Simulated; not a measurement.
input.yaml

```yaml
crystal:
  periodic: [false, false, false]
  atoms:
    - { symbol: Zr, position_ang: [0.0, 0.0, 0.0] }
    - { symbol: F, position_ang: [0.0, 0.0, 2.33] }
    - { symbol: F, position_ang: [1.8671, 0.0, -0.6593] }
    - { symbol: "N", position_ang: [-1.0409, 1.8034, -0.7359] }
    - { symbol: H, position_ang: [-2.061, 1.7482, -1.0186] }
    - { symbol: H, position_ang: [-0.5204, 2.7241, -0.8065] }
    - { symbol: Cl, position_ang: [-1.1869, -2.0563, -0.8392] }
    - { symbol: Br, position_ang: [1.1163, -2.619, 0.946] }
    - { symbol: H, position_ang: [0.5048, -1.1844, 2.203] }
basis:
  gaussian: { orbitals: def2-SVP }
hamiltonian:
  xc: pbe0
relax:
  f_tol: 0.15
  max_steps: 25
  restrain:
    - { distance: [0, 7], at: 3.9, k: 30.0 }
    - { distance: [8, 1], at: 2.12, k: 30.0 }
    - { distance: [0, 1], at: 1.98, k: 30.0 }
    - { distance: [8, 7], at: 1.55, k: 30.0 }
```

Launched with:

```bash
$ dft run input.yaml --threads 4 --pin off --max-ram 5120MiB --backend cpu --events-out ev --progress --plain --runs-dir out
```

Hardware: 4 threads of Arm Neoverse V1, on a shared host.

Problem. Roughly how long does this run take, and how much memory?

Solution. 31 s, with a peak of 0.42 GiB, for 8 ionic steps.
